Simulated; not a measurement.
Values are calculated unless marked as measured or tabulated.
Pu4+, 90 electrons, occupied as [Xe] 4f14 5d10 5f4 6s1 6p6 6f1 (not the ground configuration). Code: a radial shooting solver on a logarithmic mesh with Libxc functionals. Model: non-relativistic Kohn-Sham, BP86, spin-polarised, spherical densities, point nucleus; open shells are filled with parallel spins first (spin-orbit coupling, left out, can overturn this in heavy ions); relativity is left out, which matters for an element this heavy.

Radial electron density D(r) = 4 pi r^2 rho(r):

r (bohr),D(r) (e/bohr),spin D(r)
0.0005353,1.954,0.000323
0.0007372,3.567,0.000589
0.001007,6.328,0.00104
0.001387,11.17,0.00184
0.001895,18.96,0.00311
0.002609,31.44,0.00510
0.003565,49.07,0.00782
0.004909,72.42,0.0111
0.006707,96.98,0.0137
0.009236,116.5,0.0136
0.01262,122.1,0.00886
0.01738,115.6,0.00120
0.02374,116.2,0.00110
0.03269,142.6,0.0185
0.04466,173.0,0.0341
0.06151,166.0,0.0192
0.08403,150.6,0.0693
0.1157,169.9,0.364
0.1581,148.4,0.806
0.2177,113.0,1.20
0.2974,128.2,0.815
0.4096,79.81,-0.0168
0.564,41.39,1.60
0.7706,38.03,3.90
1.061,18.99,4.43
1.45,9.965,3.11
1.996,4.720,1.08
2.727,1.158,0.419
3.756,0.3626,0.325
5.131,0.1173,0.117
7.067,0.01036,0.0104
9.654,0.0001823,0.000182

D(r) has 5 maxima, at r = 0.0121, 0.0496, 0.123, 0.293, 0.657 bohr, and minima at 0.0204, 0.0820, 0.216, 0.597 bohr, inside which lie 1.90, 11.46, 31.02, 62.73 electrons.

Run time: the run behind this took 0.29 s (wall time) on one thread (processor not recorded).
